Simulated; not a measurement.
Relaxations of different proposals for one formula. [NbH4]+. Multiplicity 1 throughout.

A. square pyramidal with the centre at the apex
B. seesaw
C. square planar
D. tetrahedral
E. trigonal monopyramidal

Question: Pick the start whose final structure lies lowest (CCSD(T)/def2-TZVP with def2 ECPs, restricted, no frozen orbitals).

Answer: D and E (final structure: same bonds, tetrahedral; Td).

|  | first stationary point | final structure | point group | ΔE (kcal/mol) |
|---|---|---|---|---|
| A | minimum | same bonds, four-coordinate with largest angles of 105° and 105°; against E: sorted bond angles differing by up to 41° | C4v | 2.0 |
| B | minimum | same bonds, four-coordinate with largest angles of 105° and 105°; against E: sorted bond angles differing by up to 41° | C4v | 2.0 |
| C | saddle of order 3 (C2v; four-coordinate with largest angles of 162° and 133°; against the end: H–Nb 1.70/1.80 against 1.70 Å; sorted bond angles differing by up to 65°) | same bonds, four-coordinate with largest angles of 105° and 105°; against E: sorted bond angles differing by up to 41° | C4v | 2.0 |
| D | minimum | same bonds, tetrahedral | Td | 0.0 |
| E | minimum | same bonds, tetrahedral | Td | 0.0 |

A symmetric start tends to keep its symmetry and may stop on a saddle point; such points were followed down their imaginary modes. ΔE is the electronic energy of the final structure above the lowest one found. Bonds are judged by distance (1.2 times the sum of covalent radii, 1.32 for bridging hydrogen, 1.5 where pieces are held stiffly; atoms across a flat four-ring of two O, N, S or halogen bridges, and doubly bridged s-block atoms, are not joined). These are local relaxations, not a global search.
Frozen orbitals beyond the core potentials: 0.
